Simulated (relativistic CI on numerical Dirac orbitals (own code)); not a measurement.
## Inner-shell lines of Tl LVIII

Computed by Dirac-Coulomb-Breit CI, orbitals from a KLI potential per configuration, QED by a radiative potential, valence Slater integrals scaled by 0.85 (own radial code, finite nucleus).

Configuration list (outside the closed core 1s2 2s2 3s2 3p6): 2p⁶3d⁶, 2p⁵3d⁷, 2p⁵3d⁶4s. Levels of other configurations are missing.

The table holds the strongest lines. The upper levels have an inner-shell vacancy. Auger decay, open to those above the ionisation limit, is not computed, and radiative decays to configurations outside the model are missing too. Absolute energies can be off by a few tenths of a per cent, and at this charge the scaling can make term splittings too narrow, so close lines can change order. LS names give the leading component, which can be well under half, for lower levels too. Brackets number the levels in order of energy.

| λ (Å) | Upper | Lower | A (s⁻¹) | gA (s⁻¹) |
| --- | --- | --- | --- | --- |
| 1.17816 | 2p⁵3d⁷ ³G°5 [55] | 2p⁶3d⁶ ³G5 [8] | 1.32e+15 | 1.46e+16 |
| 1.17757 | 2p⁵3d⁷ ³H°6 [59] | 2p⁶3d⁶ ³H6 [7] | 1.93e+15 | 2.51e+16 |
| 1.17711 | 2p⁵3d⁷ ⁵D°3 [57] | 2p⁶3d⁶ ⁵D3 [4] | 2.00e+15 | 1.40e+16 |
| 1.1769 | 2p⁵3d⁷ ³F°4 [42] | 2p⁶3d⁶ ³F4 [1] | 2.97e+15 | 2.67e+16 |
| 1.17678 | 2p⁵3d⁷ ¹G°4 [74] | 2p⁶3d⁶ ¹G4 [12] | 1.55e+15 | 1.39e+16 |
| 1.17661 | 2p⁵3d⁷ ³F°3 [104] | 2p⁶3d⁶ ¹G4 [31] | 2.23e+15 | 1.56e+16 |
| 1.17593 | 2p⁵3d⁷ ¹H°5 [94] | 2p⁶3d⁶ ¹I6 [21] | 2.96e+15 | 3.26e+16 |
| 1.17585 | 2p⁵3d⁷ ³D°3 [101] | 2p⁶3d⁶ ³F4 [27] | 2.72e+15 | 1.90e+16 |
| 1.1758 | 2p⁵3d⁷ ³G°4 [93] | 2p⁶3d⁶ ³H5 [20] | 2.57e+15 | 2.31e+16 |
| 1.17572 | 2p⁵3d⁷ ³D°3 [44] | 2p⁶3d⁶ ³F4 [1] | 3.23e+15 | 2.26e+16 |
| 1.1754 | 2p⁵3d⁷ ³F°4 [71] | 2p⁶3d⁶ ³G5 [8] | 2.91e+15 | 2.62e+16 |
| 1.17536 | 2p⁵3d⁷ ³G°5 [69] | 2p⁶3d⁶ ³H6 [7] | 2.85e+15 | 3.14e+16 |
| 1.17518 | 2p⁵3d⁷ ³G°3 [66] | 2p⁶3d⁶ ⁵D4 [5] | 3.00e+15 | 2.10e+16 |
| 1.17514 | 2p⁵3d⁷ ³G°3 [95] | 2p⁶3d⁶ ³H4 [18] | 1.85e+15 | 1.30e+16 |
| 0.993747 | 2p⁵3d⁷ ³F°3 [112] | 2p⁶3d⁶ ¹G4 [12] | 1.86e+15 | 1.30e+16 |
| 0.993494 | 2p⁵3d⁷ ³G°5 [108] | 2p⁶3d⁶ ³H6 [7] | 1.88e+15 | 2.07e+16 |
| 0.993413 | 2p⁵3d⁷ ³I°6 [120] | 2p⁶3d⁶ ¹I6 [21] | 1.21e+15 | 1.57e+16 |
| 0.992789 | 2p⁵3d⁷ ³H°4 [121] | 2p⁶3d⁶ ³H4 [18] | 1.34e+15 | 1.20e+16 |
| 0.992451 | 2p⁵3d⁷ ¹G°4 [156] | 2p⁶3d⁶ ¹G4 [31] | 2.39e+15 | 2.15e+16 |
| 0.992228 | 2p⁵3d⁷ ³G°5 [125] | 2p⁶3d⁶ ¹I6 [21] | 1.73e+15 | 1.91e+16 |

Time and hardware: the run behind this took 1.1 s (wall time) on one thread (processor not recorded).
